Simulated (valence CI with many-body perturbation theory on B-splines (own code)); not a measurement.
# Sensitivity of CI+MBPT for Ac⁷⁵⁺

Computed by configuration interaction combined with many-body perturbation theory (CI+MBPT): four valence electrons over a frozen Dirac-Fock core [Ne], a basis of 6 s, 6 p, 5 d, 3 f, 1 g functions for each j, with the one-electron correlation potential Σ1 (screened to all orders), the two-electron term Σ2, the three-electron term Σ3, Breit, model QED; selected single and double excitations, second order for the rest, scaled by the run's own slope (own B-spline code, finite nucleus).

The last digits are not significant, and no measured levels were compared; by estimate large intervals hold to a few tenths of a per cent, small ones and those within an open d or f shell to about a per cent.

The reference run has the lowest level (3s^2 3p1/2^2) J=0 and an ionisation energy of 10485.2 eV. Its largest variational space holds 9999 state functions.

Levels are named by their leading jj configuration (3d3/2^4 stands for four electrons in 3d with j = 3/2), which in mixed levels can hold well under half, so a name can repeat and another be missing.

Changed runs:
A. correlating orbitals by l 3 3 3 2 1 → 4 4 0 0 0; screening of Σ1 on → off
B. factor on the speed of light 1 → 100; QED terms on → off
C. scale of Σ1 1 → 0; Breit term on → off
D. logarithmic knot step 0.27 → 0.8 (bad on purpose)

Excitation energies of the reference run in cm⁻¹, and shifts in cm⁻¹:

```tsv
Level	Reference	A	B	C	D
(3s^2 3p1/2 3p3/2) J=1	7015340	-474	-7015163	+80237	+296
(3s^2 3p1/2 3p3/2) J=2	7105590	+333		+87742	+296
(3s 3p1/2^2 3p3/2) J=2	8878680	-367		+23154	-389
(3s 3p1/2^2 3p3/2) J=1	9129770	+884	-7782324	+32244	-244
(3s^2 3p1/2 3d3/2) J=2	9258660	+1701		+98158	+262
(3s^2 3p1/2 3d3/2) J=1	9754100	+3463		+75128	+113
(3s^2 3p1/2 3d5/2) J=2	11003500	+1925		+122086	+249
(3s^2 3p1/2 3d5/2) J=3	11024700	+2680		+134741	+258
(3s 3p1/2^2 3d3/2) J=1	11169000	+2035		+24426	-427
(3s 3p1/2^2 3d3/2) J=2	11247900	+2479		+30121	-428
(3s 3p1/2^2 3d5/2) J=3	12866600	+2412		+66202	-440
(3s 3p1/2^2 3d5/2) J=2	13012000	+3572		+61135	-442
Ionisation energy (eV)	10485.2	-0.29	-1109.4	+19.2	+0.029
```

A blank means that the level has no clear partner in that run.

Run times: 5 timed runs behind this took 8.4 to 13 s of wall time each (median 12 s), on one thread of Arm Neoverse V1. The hosts were shared with other jobs.
